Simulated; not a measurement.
H2OSi, SMILES `O=[SiH2]` (charge 0, multiplicity 1).

Cartesian coordinates (Å):
SMILES: [SiH2]=O
```xyz
4

O      1.4020    -0.5086    -0.4105
Si     0.0333    -0.0121     0.0111
H     -1.2255    -0.7756    -0.1867
H     -0.2097     1.2963     0.6713
```
Charge 0, spin multiplicity 1.

Frozen-core energies in cc-pVDZ from the program at a geometry from PBE0-D3(BJ)/def2-TZVP; the HF reference has <S^2> = 0.00 and the T1 diagnostic is 0.025.

```tsv
level	energy (Ha)
HF	-364.92591
MP2	-365.21619
CCSD	-365.23041
```

Question: Estimate the energies of CCSD(T), CCSDT, CCSDT(Q) and CCSDTQ, and give each level's difference from CCSDTQ.

Answer: 
```
level     energy (Ha)  difference from CCSDTQ (mHa)
--------  -----------  ----------------------------
MP2        -365.21619                         25.77
CCSD       -365.23041                         11.56
CCSD(T)    -365.24014                          1.83
CCSDT      -365.24091                          1.06
CCSDT(Q)   -365.24222                         -0.26
CCSDTQ     -365.24196                          0.00
```
